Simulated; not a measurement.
AsF, multiplicity 3 (the spin of the measured ground state), most abundant isotopes (18.9984 and 74.9216 u). Constants from fifth-degree fits in 1/R to seven points on the lowest solution found; no spin–orbit coupling, no relativity up to Kr; ω_e x_e and α_e move by some per cent with the fit.

Correlated levels freeze the inner cores; with def2 sets outer-core shells near the valence are correlated too. CBS: X⁻³ extrapolation of the correlation energy, Hartree–Fock from the larger set.

The values were computed with an electronic-structure code (Gaussian orbitals).

| level | r_e (Å) | ω_e (cm⁻¹) | ω_e x_e (cm⁻¹) | α_e (cm⁻¹) |
|---|---|---|---|---|
| PBE/def2-TZVPP | 1.7682 | 654.5 | 3.06 | 0.00250 |
| CCSD(T)/CBS(def2-TZVPP, def2-QZVPP) | 1.7333 | 702.2 | 3.33 | 0.00254 |

D_e from total energies of the atoms and the molecule: 4.62 eV at PBE/def2-TZVPP.

**Question.** Derive the rotational constants, the centrifugal constant, the fundamental, the zero-point energy and the force constant, and test the Morse rule for the well depth.

**Answer.** 
μ = 15.15535 u.
- PBE/def2-TZVPP: B_e = 16.8576/(μ r_e²) = 0.35577 cm⁻¹; B₀ = B_e − α_e/2 = 0.35451 cm⁻¹; D = 4B_e³/ω_e² = 4.21e-07 cm⁻¹; fundamental ω_e − 2ω_e x_e = 648 cm⁻¹; zero-point energy ω_e/2 − ω_e x_e/4 = 326 cm⁻¹; k = μ(2πcω_e)² = 382 N/m; a Morse well would hold ω_e²/(4ω_e x_e) = 4.34 eV against the computed D_e of 4.62 eV
- CCSD(T)/CBS(def2-TZVPP, def2-QZVPP): B_e = 16.8576/(μ r_e²) = 0.37025 cm⁻¹; B₀ = B_e − α_e/2 = 0.36898 cm⁻¹; D = 4B_e³/ω_e² = 4.12e-07 cm⁻¹; fundamental ω_e − 2ω_e x_e = 696 cm⁻¹; zero-point energy ω_e/2 − ω_e x_e/4 = 350 cm⁻¹; k = μ(2πcω_e)² = 440 N/m

Measured for the ground state: r_e 1.736 Å [NIST CCCBDB].

The program is an electronic-structure code.
